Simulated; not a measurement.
Cost and result for the atomization energy of C2H7FOSSi (`CO[SiH](F)SC`) (13 atoms, 12 bonds).

| atom | x (Å) | y (Å) | z (Å) |
| --- | --- | --- | --- |
| C1 | 2.020 | -1.554 | -0.049 |
| O2 | 1.148 | -1.065 | -1.048 |
| Si3 | 0.054 | 0.117 | -0.905 |
| F4 | 0.748 | 1.529 | -0.614 |
| S5 | -1.237 | -0.313 | 0.712 |
| C6 | -2.082 | 1.293 | 0.840 |
| H7 | 2.377 | -2.535 | -0.363 |
| H8 | 2.878 | -0.886 | 0.069 |
| H9 | 1.513 | -1.653 | 0.915 |
| H10 | -0.624 | 0.251 | -2.206 |
| H11 | -2.800 | 1.201 | 1.654 |
| H12 | -1.373 | 2.086 | 1.072 |
| H13 | -2.621 | 1.529 | -0.077 |

Total charge 0; spin multiplicity 1. Geometry: relaxed with PBE0-D4/def2-TZVP. It is one conformer, not always the lowest. Program: an electronic-structure code. All runs use 2 threads of an AMD EPYC 7R13 on a shared host and a share of an NVIDIA H100 80 GB. Times are those of one run each, without the atoms' runs, and a repeat can differ threefold. Electronic energies, without spin–orbit coupling; frozen cores. CCSD(T)/CBS adds CCSD(T) − MP2 in def2-TZVPP to the MP2 limit, and its time is that of the two runs behind it. T1 = 0.011. B3LYP takes the VWN-RPA correlation (the form of Gaussian; ORCA's B3LYP/G).

CCSD(T)/CBS is a level of theory with its own doubt, some kJ/mol a heavy atom from the limit and from the frozen cores, so smaller differences don't rank the functionals.

```json
{"level": "PBE0-D4/def2-TZVPP", "functions": "306", "wall time": "3.3 s", "atomization (kcal/mol)": "1180.6", "difference from CCSD(T)/CBS": "-6.0", "per bond": "-0.5"}
{"level": "r2SCAN-D4/def2-TZVPP (with forces)", "functions": "306", "wall time": "3.4 s", "atomization (kcal/mol)": "1186.7", "difference from CCSD(T)/CBS": "0.1", "per bond": "0.0"}
{"level": "PBE-D4/def2-TZVPP (with forces)", "functions": "306", "wall time": "3.8 s", "atomization (kcal/mol)": "1200.2", "difference from CCSD(T)/CBS": "13.6", "per bond": "1.1"}
{"level": "B3LYP-D4/def2-TZVPP (with forces)", "functions": "306", "wall time": "4.6 s", "atomization (kcal/mol)": "1180.3", "difference from CCSD(T)/CBS": "-6.3", "per bond": "-0.5"}
{"level": "ωB97M-V/def2-TZVPP (with forces)", "functions": "306", "wall time": "5.5 s", "atomization (kcal/mol)": "1188.1", "difference from CCSD(T)/CBS": "1.5", "per bond": "0.1"}
{"level": "ωB97X-V/def2-TZVPP", "functions": "306", "wall time": "9 s", "atomization (kcal/mol)": "1188.0", "difference from CCSD(T)/CBS": "1.4", "per bond": "0.1"}
{"level": "B2PLYP/def2-TZVPP", "functions": "306", "wall time": "9.5 s", "atomization (kcal/mol)": "1169.4", "difference from CCSD(T)/CBS": "-17.2", "per bond": "-1.4"}
{"level": "MP2/def2-QZVPP", "functions": "578", "wall time": "9.5 s", "atomization (kcal/mol)": "1195.2", "difference from CCSD(T)/CBS": "8.6", "per bond": "0.7"}
{"level": "CCSD(T)/def2-TZVPP", "functions": "306", "wall time": "13 s", "atomization (kcal/mol)": "1153.7", "difference from CCSD(T)/CBS": "-32.9", "per bond": "-2.7"}
{"level": "CCSD(T)/CBS(def2)", "functions": "–", "wall time": "23 s", "atomization (kcal/mol)": "1186.6", "difference from CCSD(T)/CBS": "0.0", "per bond": "0.0"}
```

From PBE to PBE0 (25 % exact exchange), in def2-TZVPP and without D4, the atomization energy moves by −18.5 kcal/mol: exact exchange takes away binding that semilocal exchange gives to molecules. In def2-TZVPP, CCSD(T) changes the Hartree–Fock value by +282.0 kcal/mol (the triples alone add +16.6 kcal/mol) and MP2 changes it by +303.8 kcal/mol; breaking electron pairs costs correlation energy, which Hartree–Fock lacks. The D4 term adds +11.6 kcal/mol with B3LYP and +6.1 kcal/mol with PBE0; it sums over pairs of atoms, weighted by their polarisabilities, and B3LYP, whose exchange is more repulsive, gets the larger term.
